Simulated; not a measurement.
Ionisation ladder of uranium, from U XXIII to U XLIV. Each ion is in the ground configuration listed by NIST, and IE = E(next ion) - E(this ion). All-electron calculation, scalar-relativistic Kohn-Sham, LDA (Slater exchange, VWN5 correlation), spin-polarised, spherical densities, finite nucleus; open shells are filled with parallel spins first (spin-orbit coupling, left out, can overturn this in heavy ions); Fermi nuclear charge, rms radius 5.8571 fm. Program: a radial shooting solver on a logarithmic mesh with Libxc functionals.

| species | configuration | E (hartree) | IE, Delta-SCF (eV) | <r> HOMO (bohr) | IE, NIST (eV) | kind | error (eV) |
|---|---|---|---|---|---|---|---|
| U XXIII | [Xe] 4f14 5d2 | -27771.6368 | 552.65 | 0.770 | 557 | theory | -4.4 |
| U XXIV | [Xe] 4f14 5d1 | -27751.3275 | 581.68 | 0.763 | 585 | theory | -3.3 |
| U XXV | [Xe] 4f14 | -27729.9511 | 736.93 | 0.691 | 730 | theory | +6.9 |
| U XXVI | [Kr] 4d10 4f14 5s2 5p5 | -27702.8694 | 768.94 | 0.686 | 770 | theory | -1.1 |
| U XXVII | [Kr] 4d10 4f14 5s2 5p4 | -27674.6114 | 800.85 | 0.681 | 800 | theory | +0.8 |
| U XXVIII | [Kr] 4d10 4f14 5s2 5p3 | -27645.1808 | 839.95 | 0.676 | 840 | theory | -0.1 |
| U XXIX | [Kr] 4d10 4f14 5s2 5p2 | -27614.3133 | 872.95 | 0.671 | 930 | theory | -57.0 |
| U XXX | [Kr] 4d10 4f14 5s2 5p1 | -27582.2328 | 905.80 | 0.667 | 970 | theory | -64.2 |
| U XXXI | [Kr] 4d10 4f14 5s2 | -27548.9451 | 1062.6 | 0.612 | 1070 | theory | -7.4 |
| U XXXII | [Kr] 4d10 4f14 5s1 | -27509.8936 | 1101.3 | 0.608 | 1110 | theory | -8.7 |
| U XXXIII | [Kr] 4d10 4f14 | -27469.4220 | 1296.1 | 0.338 | 1210 | theory | +86.1 |
| U XXXIV | [Kr] 4d10 4f13 | -27421.7920 | 1359.0 | 0.335 | 1290 | theory | +69.0 |
| U XXXV | [Kr] 4d10 4f12 | -27371.8505 | 1422.9 | 0.331 | 1370 | theory | +52.9 |
| U XXXVI | [Kr] 4d10 4f11 | -27319.5602 | 1487.8 | 0.328 | 1440 | theory | +47.8 |
| U XXXVII | [Kr] 4d10 4f10 | -27264.8845 | 1553.7 | 0.324 | 1520 | theory | +33.7 |
| U XXXVIII | [Kr] 4d10 4f9 | -27207.7875 | 1620.5 | 0.321 | 1590 | theory | +30.5 |
| U XXXIX | [Kr] 4d10 4f8 | -27148.2343 | 1688.3 | 0.318 | 1670 | theory | +18.3 |
| U XL | [Kr] 4d10 4f7 | -27086.1908 | 1773.2 | 0.314 | 1750 | theory | +23.2 |
| U XLI | [Kr] 4d10 4f6 | -27021.0265 | 1843.9 | 0.311 | 1830 | theory | +13.9 |
| U XLII | [Kr] 4d10 4f5 | -26953.2656 | 1915.5 | 0.308 | 1910 | theory | +5.5 |
| U XLIII | [Kr] 4d10 4f4 | -26882.8729 | 1988.0 | 0.305 | 1990 | theory | -2.0 |
| U XLIV | [Kr] 4d10 4f3 | -26809.8141 | 2061.5 | 0.302 | 2070 | theory | -8.5 |

Reference values: NIST Atomic Spectra Database (exp. = measured, semi-emp. = semi-empirical, theory = theoretical value adopted there). The ionisation energy per charge of the ion left behind rises most, in proportion, at U XXV ([Xe] 4f14), from 24.237 to 29.477 eV. Open shells are spherical and high-spin; term and fine-structure splittings are not resolved. Spin-orbit splitting is averaged out at the scalar-relativistic level.

Cost: 23 timed runs behind this needed 0.2 to 0.27 s of wall time each (median 0.22 s), on one thread (processor not recorded).
